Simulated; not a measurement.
Reactions of C4H8O, SMILES `OCC1CC1`.

Computed with an electronic-structure code on PBE0-D4/def2-TZVP structures; ΔE is electronic, products minus reactants. CBS: MP2 limit from def2 TZ/QZ plus the TZ coupled-cluster correction, frozen cores. This one scheme is used for every species, atoms too. Functionals use def2-TZVPP. No spin–orbit coupling; open shells (•) take unrestricted orbitals. Spin–orbit coupling would lower the free atoms: a little for C, O. One conformer a species, not always the lowest.

```
                                                reaction  ωB97M-V (eV)  CCSD(T)/CBS(def2) (eV)
                                  `OCC1CC1` → `C=C(C)CO`         -0.27                   -0.34
                            `OCC1CC1` → 4 C• + 8 H• + O•         54.29                   54.09
                         `OCC1CC1` + H₂ → `CC1CC1` + H₂O         -1.02                   -1.08
                                    `OCC1CC1` → `C=COCC`         -0.08                   -0.10
   `OCC1CC1` + `C1N[SiH2]O1` → `OCN1CO[SiH2]1` + `C1CC1`          0.11                    0.13
                      `OCC1CC1` + CH₄ → `CC1CC1` + CH₃OH          0.26                    0.25
                                 `OCC1CC1` → `CC1(C)CO1`         -0.04                   -0.04
                                    `OCC1CC1` → `CCCC=O`         -0.76                   -0.78
`OCC1CC1` + `[NH2][AlH2]` → `[NH2][AlH][CH]1CC1` + CH₃OH         -0.17                   -0.20
                     `OCC1CC1` → `[CH2]O`• + `[CH]1CC1`•          4.38                    4.43
```

Largest T1 diagnostic: 0.016, for `[CH2]O`•.

Wall times of runs on species here (2 to 13 atoms): PBE0-D4/def2-TZVPP single point (17 runs), 0.05 to 3.6 s each on 2 to 4 threads, plus one NVIDIA H100 GPU for one of the runs; PBE0-D4/def2-TZVP vibrational analysis (11 runs), 0.15 s to 3.2 min each on 2 to 4 threads. They ran on various AMD EPYC, Arm Neoverse and Intel Xeon processors (where recorded). Some hosts and some GPUs were shared with other jobs. The program was a development build.
